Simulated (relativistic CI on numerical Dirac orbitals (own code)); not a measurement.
Radial Dirac CI calculation of Ca+.

Command:

```sh
python run_levels.py task.json out
```

Input:

```
atom Ca  Z=20  charge=1  electrons=19
nucleus A=40  rms_radius_fm=3.4776
hamiltonian dirac-coulomb  breit=on  qed=on  c_scale=1
orbitals kli  potential=per-configuration
slater_scale 1
correlation none
mixing on
grid step=0.0125 r_max=74.5
scf mixing=0.4 start=green max_iterations=20 tolerance=2e-08 node_fill=0.05
configurations
  [Ar] 4s
  [Ar] 3d
end
```

Output:

```
SCF 1: [Ar] 4s
 iter      energy (Ha)   residual   last orbital (Ha)
    1      -678.083187   8.57e-01     -0.49509
    2      -679.263501   3.33e-01     -0.44484
    3      -679.503033   5.27e-02     -0.42004
    4      -679.513115   6.19e-03     -0.41836
    5      -679.513130   4.47e-03     -0.41793
    6      -679.513243   6.51e-05     -0.41586
    7      -679.513249   8.45e-05     -0.41582
    8      -679.513248   1.00e-05     -0.41580
    9      -679.513248   4.07e-07     -0.41579
   10      -679.513248   8.89e-08     -0.41579
   11      -679.513248   4.85e-10     -0.41579
SCF 2: [Ar] 3d
 iter      energy (Ha)   residual   last orbital (Ha)
    1      -677.688540   9.29e-01     -0.60743
    2      -679.200019   3.28e-01     -0.39703
    3      -679.423015   6.38e-02     -0.34463
    4      -679.436344   1.18e-02     -0.36008
    5      -679.436770   4.66e-03     -0.35581
    6      -679.436905   2.90e-04     -0.35213
    7      -679.436910   3.23e-05     -0.35185
    8      -679.436913   9.38e-06     -0.35180
    9      -679.436912   4.47e-07     -0.35179
   10      -679.436912   1.77e-07     -0.35179
   11      -679.436912   1.81e-09     -0.35179
orbital energies (Ha): 1s -145.3926  2s -15.6751  2p1/2 -12.8361  2p3/2 -12.7005  3s -2.0577  3p1/2 -1.3652  3p3/2 -1.3514  4s -0.4158
configuration averages (Ha): Dirac-Coulomb, Breit, QED
  4s                            -679.513248    0.190965    0.125995
  3d                            -679.436913    0.190663    0.125909
levels: no., configuration, term, J, E (cm-1), weight
   1 4s                     2S   1/2              0.0  1.00
   2 3d                     2D   3/2          16655.1  1.00
   3 3d                     2D   5/2          16677.1  1.00
lowest total energy -679.196288 Ha
end: converged
```

Against the reference input this run has: iteration limit 20. The reference run ends at -679.196288 Ha with Breit and QED terms. The change (iteration limit 20) leaves the energy and the levels as they were.

With so few configurations and no correlation, terms lie too far apart (by 10 to 50 % or more near neutrality), their order can be wrong, and levels of other configurations are missing.
